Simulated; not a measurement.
Isolated molecules relaxed with PBE0-D4/def2-TZVP; ΔE leaves out vibrations. CCSD(T)/CBS adds triple-zeta CCSD(T) − MP2 to the extrapolated MP2 energy (def2 sets, frozen cores). This one scheme is used for every species. DFT in def2-TZVPP. B3LYP here is the variant with VWN-RPA as its local correlation; programs differ in this. Each species was taken in one conformer, which may not be the lowest.

Reaction (substitution at a C–C bond): `CC(C)[CH2][AlH2]` + `NB(F)Cl` → `CC(C)NB(F)Cl` + `[CH3][AlH2]`

```csv
level,ΔE (kJ/mol),difference from CCSD(T)/CBS
PBE-D4,3.6,-1.5
r2SCAN-D4,3.3,-1.8
PBE0-D4,4.4,-0.7
B3LYP-D4,1.4,-3.7
ωB97X-V,2.5,-2.6
ωB97M-V,4.3,-0.8
B2PLYP,2.0,-3.1
PBE,3.1,-2.0
r2SCAN,3.5,-1.6
PBE0,4.1,-1.0
B3LYP,0.1,-5.0
HF/def2-TZVPP,0.3,-4.8
MP2/def2-TZVPP,6.4,1.3
SCS-MP2/def2-TZVPP,4.6,-0.5
CCSD/def2-TZVPP,4.1,-1.0
CCSD(T)/def2-TZVPP,4.1,-1.0
HF/def2-QZVPP,0.4,-4.7
MP2/def2-QZVPP,6.9,1.8
SCS-MP2/def2-QZVPP,5.1,0.0
HF/CBS(def2),0.4,-4.7
MP2/CBS(def2),7.3,2.2
CCSD/CBS(def2),5.0,-0.1
CCSD(T)/CBS,5.1,0
```

Largest T1 diagnostic among the species: 0.011.

In def2-TZVPP, CCSD(T) changes the Hartree–Fock value by +3.8 kJ/mol (the triples alone add +0.0 kJ/mol) and MP2 changes it by +6.0 kJ/mol.

CCSD(T)/CBS has its own doubt, a few kJ/mol and more with outer-core shells, so smaller differences from it don't rank the levels.

Wall times of runs on species here (6 to 16 atoms): PBE0-D4/def2-TZVPP single point (4 runs), 1.2 to 12 s each on 2 to 4 threads, plus one NVIDIA H100 GPU for one of the runs; CCSD(T)/def2-QZVPP single point, 6.2 min on 2 threads. The processor was AMD EPYC 7R13 (where recorded). Some hosts and some GPUs were shared with other jobs. The program was a development build.
